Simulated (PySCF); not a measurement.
# C6H7Cl3Ti: core ionisation energies

Ti(C5H4Me)Cl3, C6H7Cl3Ti (singlet state).
Structure used (PBE0-D3(BJ)/def2-SVP), in Å, numbered top down from 1:
```
atom  x, y, z in Å
Ti1   -0.274   -0.485   -1.339
C2     0.338    0.533    0.666
C3     1.190    1.757    0.622
C4    -1.081    0.492    0.622
C5    -1.493   -0.859    0.609
C6    -0.331   -1.670    0.671
C7     0.791   -0.815    0.714
H8     2.155    1.545    0.142
H9     1.387    2.130    1.640
H10    0.694    2.558    0.056
H11   -1.733    1.359    0.539
H12   -2.517   -1.218    0.510
H13   -0.310   -2.757    0.627
H14    1.833   -1.129    0.713
Cl15   1.783   -0.477   -2.144
Cl16  -1.218    1.257   -2.308
Cl17  -1.242   -2.221   -2.281
```

Computed, not measured: delta-SCF UKS SCAN, pcX-2 on the ionised atom (unc-x2c-TZVPall on a metal), pcseg-1 elsewhere, spin-free X2C in PySCF 2.14.0. These are vertical core ionisation energies against the vacuum level, from separate self-consistent calculations with and without the core hole.

**Question.** What binding energy does each computed site have?

**Answer.** 
```csv
atom(s),bonded to,level,binding energy (eV),2p1/2 (eV),above the level's lowest (eV),count
Ti1,3 Cl and 5 C,Ti 2p3/2,462.82,468.53,0.00,1
C2,3 C and Ti,C 1s,291.20,–,+0.17,1
C3,C and 3 H,C 1s,291.30,–,+0.27,1
C4/C7,"2 C, H and Ti",C 1s,291.03,–,0.00,2
C5/C6,"2 C, H and Ti",C 1s,291.06,–,+0.03,2
Cl15/Cl16/Cl17,Ti,Cl 2p3/2,204.86,206.51,0.00,3
Cl15/Cl16/Cl17,Ti,Cl 1s,2827.45,–,0.00,3
```

The listed C 1s values span 0.27 eV, from C4/C7 (bonded to 2 C, H and Ti) to C3 (bonded to C and 3 H). The values 291.03 and 291.06 eV lie too close for their order to be trusted.

**Question.** Which photon energy gives electrons from C 1s of C5/C6 a kinetic energy of 100 eV, and what is their de Broglie wavelength?

**Answer.** hν = 291.06 + 100 = 391.06 eV, recoil neglected; λ = 12.264 Å/√(E/eV) = 1.23 Å.

One atom of each set of topologically equivalent atoms was ionised and stands for the set; in this conformer not all members are related by symmetry, and their own values weren't computed. The unrestricted hole states depart most from a pure doublet (⟨S²⟩ = 0.75; over 0.85 named) for Ti 2p3/2 of Ti1 (0.94), which makes this value less certain. The 2p values add to the ΔSCF energy of one spin-free hole a correction within the shell (spin–orbit coupling, ligand field). 2p1/2 minus 2p3/2 (ligand field included): Ti 5.72 eV, Cl 1.65 eV. Satellites of the metal's 2p lines aren't described. Isolated species at its PBE0-D3(BJ)/def2-SVP geometry, gas phase. Metal 2p energies of this one-determinant scheme are less reliable than its 1s energies.

Cost: the PySCF run behind this (17 atoms in its input) took 2.9 min (wall time) on 2 threads of Intel Xeon Platinum 8259CL, with a peak memory of 1.2 GiB. The host was shared, so the time is rough.
